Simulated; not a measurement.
`[F][SnH2][F]` + `N#C[SiH2]Cl` → `N#[C][SnH2][F]` + `F[SiH2]Cl` at 500 K and 1 bar (redistribution).

Isolated molecules relaxed with PBE0-D4/def2-TZVP; ΔE leaves out vibrations. CCSD(T)/CBS adds triple-zeta CCSD(T) − MP2 to the extrapolated MP2 energy (def2 sets, frozen cores). This one scheme is used for every species. def2 core potentials past Kr. For Sn outer-core shells are correlated without core-valence functions, which leaves a few kJ/mol of doubt a bond.

```
         species  CCSD(T)/CBS energy (Eh)  H − E (kJ/mol)  S (J/(mol·K))
  `[F][SnH2][F]`               -414.86106            75.7          331.1
   `N#C[SiH2]Cl`               -842.84721           104.6          351.3
`N#[C][SnH2][F]`               -407.77206            98.0          372.8
     `F[SiH2]Cl`               -849.96195            83.3          315.2
```

H − E and S are ideal-gas, rigid-rotor, harmonic terms from PBE0-D4/def2-TZVP. 1 Eh = 2625.50 kJ/mol, R = 8.31446 J/(mol·K).

By hand: ΔE, ΔH, ΔS and ΔG.

ΔE = (-407.77206) + (-849.96195) − (-414.86106) − (-842.84721) = -0.02574 Eh = -67.6 kJ/mol. Δ(H − E) = 98.0 + 83.3 − 75.7 − 104.6 = 1.0, so ΔH = -66.6 kJ/mol. ΔS = 372.8 + 315.2 − 331.1 − 351.3 = 5.6 J/(mol·K). ΔG = -66.6 − 500 × (5.6)/1000 = -69.4 kJ/mol.

By hand: the equilibrium constant, and the temperature at which ΔG would vanish if ΔH and ΔS stayed fixed.

log₁₀ K = −ΔG/(RT ln 10) = 7.3. ΔH and −TΔS have one sign here, so there is no such temperature. One of them is within its doubt of zero, so this could turn.

The number of gas molecules stays the same, so ΔS is small and ΔH decides. A doubt of 5 kJ/mol in ΔE shifts log₁₀ K by 0.5 here. These are equilibria of isolated gas molecules and say nothing of rates. Largest T1 diagnostic: 0.014 (customary marks: 0.02 for closed shells, 0.045 for open ones).

Wall times of runs on species here (5 to 6 atoms): PBE0-D4/def2-TZVP relaxation (4 runs), 7.5 to 23 s each; PBE0-D4/def2-TZVP vibrational analysis (4 runs), 9.5 to 59 s each. They ran on 2 threads of AMD EPYC 7R13 (where recorded). Some hosts were shared with other jobs. The program was a development build.
